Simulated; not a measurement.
Values are calculated unless marked as measured or tabulated.
The polonium ion Po2+, configuration [Hg] 6p2.

Level of theory: scalar-relativistic Kohn-Sham, BLYP, spin-polarised, spherical densities, finite nucleus; open shells are filled with parallel spins first (spin-orbit coupling, left out, can overturn this in heavy ions); Fermi nuclear charge, rms radius 5.5628 fm (a radial shooting solver on a logarithmic mesh with Libxc functionals).

Energy parts (eV):
| part | energy |
|---|---|
| total | -603701.20 |
| kinetic | 686693.78 |
| electron-nucleus | -1508871.43 |
| Hartree | 229449.82 |
| exchange-correlation | -10973.38 |

Orbitals (lengths in bohr, moments of r in powers of bohr; r(90%) holds 90 % of the orbital's charge):
orbital,occ.,eigenvalue (eV),r(90%)
1s up,1,-93237.36,0.0285
1s down,1,-93237.32,0.0285
2s up,1,-16844.46,0.102
2s down,1,-16844.45,0.102
2p up,3,-14377.89,0.0974
2p down,3,-14377.86,0.0974
3s up,1,-4101.858,0.248
3s down,1,-4101.835,0.248
3p up,3,-3399.282,0.256
3p down,3,-3399.256,0.256
3d up,5,-2702.754,0.240
3d down,5,-2702.730,0.240
4s up,1,-967.5751,0.530
4s down,1,-967.5347,0.530
4p up,3,-737.3171,0.572
4p down,3,-737.2743,0.572
4d up,5,-477.0232,0.616
4d down,5,-476.9754,0.616
4f up,7,-191.2690,0.677
4f down,7,-191.2151,0.677
5s up,1,-189.9130,1.15
5s down,1,-189.7977,1.15
5p up,3,-124.2735,1.32
5p down,3,-124.1567,1.32
5d up,5,-51.2688,1.75
5d down,5,-50.9957,1.74
6s up,1,-34.3334,2.84
6s down,1,-33.1830,2.83
6p up,2,-21.6426,3.58
6p down,0,-20.3839,3.65
7s up,0,-10.7488,6.37

The highest occupied level is 6p up at -21.643 eV. The spin density at the nucleus is -11.05 e/bohr^3 (1s -0.89, 2s 0.30, 3s 0.31, 4s 0.15, 5s 0.66, 6s -11.59).

The calculation behind this took 0.33 s (wall time) on one thread (processor not recorded).
